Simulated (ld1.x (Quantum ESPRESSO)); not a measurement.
## Pseudopotential generation for neptunium (Np): PAW, LDA (PZ), non-relativistic.

| Quantity | Value |
| --- | --- |
| Element | neptunium |
| Generator | ld1.x (Quantum ESPRESSO) 7.5 |
| Type | PAW |
| Functional | LDA (PZ) |
| Relativity | non-relativistic |
| Frozen core | [Xe] 4f14 5d10 |
| Valence charge | 15 |
| Reference configuration | 5f4 6s2 6p6 6d1 7s2 7p0 |
| Partial waves | 6s (bound): rcut 3.00, rcutus 3.45 bohr; 7s (bound): rcut 3.00, rcutus 3.45 bohr; 6p (bound): rcut 2.50, rcutus 2.85 bohr; 7p (bound, empty): rcut 2.50, rcutus 2.85 bohr; 6d (bound): rcut 2.30, rcutus 3.20 bohr; 6d channel at 0.1 Ry: rcut 2.30, rcutus 3.20 bohr; 5f (bound): rcut 1.90, rcutus 2.00 bohr; 5f channel at 0.8 Ry: rcut 1.90, rcutus 2.00 bohr |
| Local potential | all-electron potential smoothed inside 1.70 bohr (lloc = -1) |
| Core correction | a·sin(br)/r model core, default radius (core density twice the valence density) |
| Augmentation charge | BESSEL, radius 2.10 bohr |

(1) Is the overlap operator S = 1 + Σ q|β⟩⟨β| positive definite (Bessel basis up to 400 Ry)?

## Answers

(1) No: its lowest eigenvalue is -0.092, in the p channel, so the generalised eigenproblem breaks down once the basis is large enough.

Its largest configuration-test error is -1.4 meV (5f4 6s2 6p6 6d1 7s1 7p0). Test run stopped at test 5 of 9 (negative rho), 1 before it not solved. Not counted: 5f5 6s2 6p6 6d1 7s0 7p0 (solver errors, printed error -1351 eV).

The ghost test of this file was not conclusive. Its overlap operator is not positive definite in a basis up to 400 Ry (lowest eigenvalue s -0.09, p -0.09), so the file is unfit for use: the generalised eigenproblem breaks down once the basis is large enough, and its test numbers describe a broken file.

Time and hardware: the calculation behind this took 3.2 s on one thread (processor not recorded).
